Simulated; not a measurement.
A set of 12 reactions (redistribution), with CCSD(T)/CBS values in kJ/mol:

```csv
reaction,ΔE
`[NH2][In]([NH2])[O][SiH3]` + `CC(C)BCl` → `C[CH](C)[In]([NH2])[NH2]` + `[SiH3]OBCl`,-57.6
`C#CC[SiH2][GaH2]` + `CBCC` → `CB[CH2][GaH2]` + `C#CC[SiH2]C`,-44.0
`[NH2][Ga]([NH2])[O][SiH3]` + `N[SiH2][SiH3]` → `[NH2][GaH][O][SiH3]` + `N[SiH](N)[SiH3]`,-26.9
`CC1=[N+](C)[Zn-]([CH3])[N]1C` + `[AlH2][CH2][CH2][GeH3]` → `[CH3][Zn][CH2][CH2][GeH3]` + `CC1=[N+](C)[AlH2-][N]1C`,-102.2
`C=C[SiH2]BC` + `[AlH2][S][AlH2]` → `C=C[SiH2][S][AlH2]` + `C[BH][AlH2]`,72.2
`C=C[N](C)[GeH3]` + `[BH2][GaH][OH]` → `[OH][GaH][GeH3]` + `BN(C)C=C`,-206.2
`C[SiH2][SiH2]F` + `C=C[SiH2]O[SiH2]F` → `C=C[SiH2][SiH2]C` + `F[SiH2]O[SiH2]F`,-26.0
`C[SiH2][SiH2]F` + `O[SiH2][Si](F)(Cl)Cl` → `C[SiH](Cl)[SiH2]F` + `O[SiH2][SiH](F)Cl`,4.0
`C#CC[SiH2][GaH2]` + `BCBF` → `F[SiH2][GaH2]` + `BCBCC#C`,40.2
`F[SiH2][Si](Cl)(Cl)Cl` + `[SiH3][S][SnH3]` → `Cl[Si](Cl)(Cl)[SnH3]` + `F[SiH2]S[SiH3]`,-38.5
`C=C[SiH2]BC` + `F[SiH2]CC[SiH3]` → `C=C[SiH2][SiH2]F` + `CBCC[SiH3]`,-19.5
`C[O][Zr]([Cl])([Cl])[Cl]` + `CC(C)N[SiH3]` → `CC(C)[NH][Zr]([Cl])([Cl])[Cl]` + `CO[SiH3]`,24.2
```

Isolated molecules relaxed with PBE0-D4/def2-TZVP; ΔE leaves out vibrations. CBS: MP2 limit from def2 TZ/QZ plus the TZ coupled-cluster correction, frozen cores. This one scheme is used for every species. DFT in def2-TZVPP. B3LYP here is the variant with VWN-RPA as its local correlation; programs differ in this. Elements past krypton have def2 core potentials. For Ga, Ge, In, Sn, Zr outer-core shells are correlated without core-valence functions, which leaves a few kJ/mol of doubt a bond. Scalar relativity is left out up to krypton. Each species was taken in one conformer, which may not be the lowest.

**Question.** Give the mean, mean absolute and largest difference (level minus CCSD(T)/CBS, kJ/mol) for: PBE-D4, r2SCAN-D4, PBE0-D4, B3LYP-D4, ωB97X-V, ωB97M-V, PBE, r2SCAN, B3LYP, HF/def2-TZVPP, SCS-MP2/def2-TZVPP, CCSD/def2-TZVPP, HF/def2-QZVPP, MP2/CBS(def2). (Estimate.)

**Answer.** The calculation gave: 
| level | mean | mean absolute | largest |
| --- | --- | --- | --- |
| PBE-D4 | -2.7 | 7.3 | -25.4 |
| r2SCAN-D4 | -2.1 | 5.1 | -17.5 |
| PBE0-D4 | -1.4 | 5.2 | -14.2 |
| B3LYP-D4 | -1.0 | 3.2 | -6.8 |
| ωB97X-V | 1.5 | 2.9 | 7.1 |
| ωB97M-V | -1.0 | 3.3 | -8.0 |
| PBE | -2.5 | 7.2 | -25.7 |
| r2SCAN | -2.0 | 5.4 | -17.5 |
| B3LYP | -0.7 | 4.2 | 11.3 |
| HF/def2-TZVPP | 7.2 | 10.3 | 51.0 |
| SCS-MP2/def2-TZVPP | 0.4 | 2.4 | 8.6 |
| CCSD/def2-TZVPP | 1.7 | 2.0 | 12.9 |
| HF/def2-QZVPP | 6.9 | 10.4 | 47.2 |
| MP2/CBS(def2) | -2.7 | 2.8 | -7.3 |

The largest T1 diagnostic in the set is 0.016, for `C[O][Zr]([Cl])([Cl])[Cl]` (customary mark 0.02).

CCSD(T)/CBS is a level of theory with its own doubt, and the functionals carry their triple-zeta basis error, so these figures describe this set and don't rank the functionals.

Wall times of runs on species here (7 to 20 atoms): PBE-D4/def2-TZVPP single point (45 runs), 1.1 to 24 s each on 2 to 4 threads, plus one NVIDIA H100 GPU for 6 of the runs; wB97X-V/def2-TZVPP single point (45 runs), 2.8 to 21 s each on 2 to 4 threads, plus one NVIDIA H100 GPU for 6 of the runs; CCSD(T)/def2-QZVPP single point (4 runs), 11 s to 3.9 min each on one NVIDIA H100 GPU, with 2 to 3 threads; PBE0-D4/def2-TZVP vibrational analysis (35 runs), 33 s to 8.5 min each on 2 to 4 threads, plus one NVIDIA H100 GPU for 3 of the runs. They ran on various AMD EPYC, Arm Neoverse and Intel Xeon processors (where recorded). Some hosts and some GPUs were shared, so the times are rough. The program was a development build.
